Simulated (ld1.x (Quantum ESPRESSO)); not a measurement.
Cm (Z = 96): excitation energies, all-electron against TM

Cm, norm-conserving Troullier–Martins (Kleinman–Bylander form), made with ld1.x (Quantum ESPRESSO) 7.5 (PBE, scalar-relativistic). Core [Rn], reference 5f7 6d1 7s0.5 7p0 (charge +1.5). Waves: 7s (bound): rc 3.10 bohr; 6d (bound): rc 3.55 bohr; 5f (bound): rc 1.10 bohr; 7p (bound, empty): rc 3.00 bohr. Local part: the p channel. Core correction: none.

Energies are relative to the spin-unpolarised reference configuration 5f7 6d1 7s0.5 7p0; without spin polarisation the order of configurations can differ from experiment.

```json
{"valence configuration": "5f7 6d1 7s2 7p0", "charge": "0", "ΔE all-electron (eV)": "-12.807", "error AE − PS (meV)": "+136"}
{"valence configuration": "5f7 6d1 7s1 7p0", "charge": "+1", "ΔE all-electron (eV)": "-5.665", "error AE − PS (meV)": "+28"}
{"valence configuration": "5f7 6d1 7s0 7p0", "charge": "+2", "ΔE all-electron (eV)": "7.166", "error AE − PS (meV)": "+34"}
{"valence configuration": "5f8 6d0 7s2 7p0", "charge": "0", "ΔE all-electron (eV)": "-16.252", "error AE − PS (meV)": "-735"}
{"valence configuration": "5f7 6d1.5 7s1.5 7p0", "charge": "0", "ΔE all-electron (eV)": "-11.533", "error AE − PS (meV)": "+102"}
{"valence configuration": "5f6 6d0 7s0 7p0", "charge": "+4", "ΔE all-electron (eV)": "64.252", "error AE − PS (meV)": "-1621"}
```

Q: What are ΔE and the potential's error for 5f6 6d2 7s1 7p0?

A: ΔE = 1.158 eV all-electron; the error (AE − PS) is -589 meV.

Levels in the configuration 5f6 6d0 7s0 7p0:

```csv
level,all-electron (eV),pseudo (eV)
5f,-46.133,-49.334
```

These tests converged, but a pseudo level misses the all-electron one widely, so the file describes the atom poorly there or has found another state: 5f8 6d0 7s2 7p0: 5f by 1.6 eV.

Note: ghost state, extra bound levels that the all-electron valence spectrum of the same l lacks: s at -57.0 eV. A true bound ghost makes a file unfit for plane-wave use.

The run behind this took 2.6 s of wall time on one thread (processor not recorded).
